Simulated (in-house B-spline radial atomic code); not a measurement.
Configurations of the americium ion Am⁶⁺, with energies counted from [Rn] 5f3. Level of theory: Dirac-Hartree-Fock, average of configuration, Fermi nucleus of rms radius 5.9048 fm; calculated with a radial B-spline atomic code at the basis-set limit. Energies include first-order Breit, QED and recoil terms.

Occupations are held fixed; configurations that lie above the ionisation limit could autoionise.

| configuration | E - E(ref) (eV) | highest orbital | its <r> (bohr) |
| --- | --- | --- | --- |
| [Rn] 5f2 6d1 | 19.897 | 6d5/2 | 1.975 |
| [Rn] 5f2 8p1 | 56.104 | 8p3/2 | 5.016 |
| [Rn] 5f2 6g1 | 65.534 | 6g7/2 | 5.736 |
| [Rn] 5f2 9d1 | 68.704 | 9d5/2 | 8.505 |
| [Rn] 5f2 10s1 | 69.148 | 10s1/2 | 9.094 |
| [Xe] 4f14 5d10 5f3 6s2 6p5 8d1 | 75.474 | 8d5/2 | 5.975 |
| [Rn] 5f2 10g1 | 77.982 | 10g7/2 | 18.94 |
| [Xe] 4f14 5d10 5f3 6s2 6p5 8g1 | 87.415 | 8g7/2 | 11.52 |
| [Xe] 4f14 5d9 5f3 6s2 6p6 8s1 | 171.61 | 8s1/2 | 4.349 |
| [Xe] 4f14 5d9 5f3 6s2 6p6 9g1 | 196.44 | 9g7/2 | 14.94 |

Order these further configurations by energy, lowest first.
A. [Rn] 5f2 7s1
B. [Xe] 4f14 5d9 5f3 6s2 6p6 7g1
C. [Xe] 4f14 5d10 5f3 5g1 6s2 6p5
D. [Rn] 5f2 7d1
E. [Xe] 4f14 5d10 5f3 6s2 6p5 10s1

A (27.914 eV), D (49.706 eV), C (70.775 eV), E (82.569 eV), B (190.74 eV).

How far above the reference does [Xe] 4f14 5d9 5f4 6s2 6p6 lie?

119.04 eV; its least bound orbital is 5f7/2 with <r> = 1.091 bohr.

How far above the reference does [Xe] 4f14 5d9 5f3 5g1 6s2 6p6 lie?

177.44 eV; its least bound orbital is 5g7/2 with <r> = 3.571 bohr.

How far above the reference does [Rn] 5f2 9g1 lie?

76.324 eV; its least bound orbital is 9g7/2 with <r> = 14.98 bohr.

One of these lies 70.65 eV from the reference. Which?
A. [Rn] 5f2 7g1
B. [Xe] 4f14 5d10 5f3 6s2 6p5 6d1
C. [Xe] 4f14 5d10 5f3 6s2 6p5 9g1

A.

Cost: 22 timed runs behind this took 2.5 to 3.5 s of wall time each (median 2.9 s), on one thread (processor not recorded).
